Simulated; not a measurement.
Two members of one family (Series InCl2X), computed with an electronic-structure code in the gas phase; def2 core potentials for In, no spin–orbit coupling. The two geometries come from different levels. Binding counts from free atoms in the multiplicity of their measured ground term, without zero-point energy. A dash marks a value that wasn't run or was left out as unsound. The structures are stationary points that may keep the symmetry of their start. Remarks come from the PBE and PBE0 runs and from stability tests at other levels; not every state was tested. HOMO above LUMO (over both spins in singlets and doublets, within one spin in higher multiplets; at PBE or PBE0), or a gap under 0.15 eV within one spin, warns that the state may not be the lowest or that an electron is smeared out.

First: InCl2(NH2) (singlet, charge 0, PBE0-D4/def2-SVP geometry).

```xyz
6

In   -0.403    0.233   -0.588
Cl   -1.012    2.472   -0.853
Cl   -1.074   -1.230   -2.278
N     0.469   -0.431    1.101
H     0.997   -1.296    1.011
H     1.023    0.253    1.608
```

```json
{"level": "PBE-D4/def2-SVP", "HOMO (eV)": "-6.44", "LUMO (eV)": "-2.89", "gap (eV)": "3.55", "vertical IE (eV)": "–", "vertical triplet (eV)": "–", "binding per atom (eV)": "2.94"}
{"level": "r2SCAN-D4/def2-TZVP", "HOMO (eV)": "-7.05", "LUMO (eV)": "-2.91", "gap (eV)": "4.13", "vertical IE (eV)": "9.91", "vertical triplet (eV)": "3.88", "binding per atom (eV)": "2.92"}
{"level": "B3LYP-D4/def2-TZVP", "HOMO (eV)": "-7.86", "LUMO (eV)": "-2.56", "gap (eV)": "5.31", "vertical IE (eV)": "–", "vertical triplet (eV)": "–", "binding per atom (eV)": "2.87"}
{"level": "PBE0-D4/def2-TZVP", "HOMO (eV)": "-8.11", "LUMO (eV)": "-2.24", "gap (eV)": "5.87", "vertical IE (eV)": "10.09", "vertical triplet (eV)": "4.06", "binding per atom (eV)": "2.91"}
{"level": "ωB97M-V/def2-TZVP", "HOMO (eV)": "-10.43", "LUMO (eV)": "-0.33", "gap (eV)": "10.11", "vertical IE (eV)": "–", "vertical triplet (eV)": "–", "binding per atom (eV)": "2.94"}
```

Remarks: gap within one spin near zero at PBE or PBE0 (+1 doublet).

Second: InCl2(CCH) (singlet, charge 0, r2SCAN-D4/def2-SVP geometry).

```csv
atom,x (Å),y (Å),z (Å)
In1,0.332,-0.950,0.652
Cl2,-0.901,-2.928,0.706
Cl3,2.261,-0.982,1.960
C4,-0.238,0.692,-0.466
C5,-0.578,1.657,-1.134
H6,-0.877,2.511,-1.718
```

Task: What does the change do? Estimate second minus first.

Result: 
```tsv
level	Δ HOMO (eV)	Δ LUMO (eV)	Δ gap (eV)	Δ vertical IE (eV)	Δ vertical triplet (eV)	Δ binding per atom (eV)
PBE-D4/def2-SVP	-0.97	0.04	1.01	–	–	0.89
r2SCAN-D4/def2-TZVP	-0.78	0.09	0.87	0.51	0.58	0.81
B3LYP-D4/def2-TZVP	-0.67	0.11	0.78	–	–	0.77
PBE0-D4/def2-TZVP	-0.69	0.11	0.79	0.66	0.53	0.83
ωB97M-V/def2-TZVP	-0.63	-0.12	0.51	–	–	0.79
```

Remarks: gap within one spin near zero at PBE or PBE0 (+1 doublet), gap within one spin near zero at PBE or PBE0 (triplet).

Wall time of the runs with 6 atoms in the input: PBE-D4/def2-SVP single point (2 runs), 0.6 to 0.75 s each; B3LYP-D4/def2-TZVP single point (2 runs), 1.9 to 2.4 s each; PBE0-D4/def2-TZVP single point (6 runs), 2.4 to 15 s each; wB97M-V/def2-TZVP single point (2 runs), 6 to 7 s each; r2SCAN-D4/def2-TZVP single point (6 runs), 2.9 to 17 s each; PBE0-D4/def2-SVP relaxation, 8 s; r2SCAN-D4/def2-SVP relaxation, 9 s. They ran on 4 threads of Arm Neoverse V2. Launch command: `dft run in.yaml --threads 4 --pin off --events-out ev --progress --plain --max-ram 3916MiB`. The times give a sense of scale, and aren't a controlled comparison. The hosts were shared, and the program was a development build.
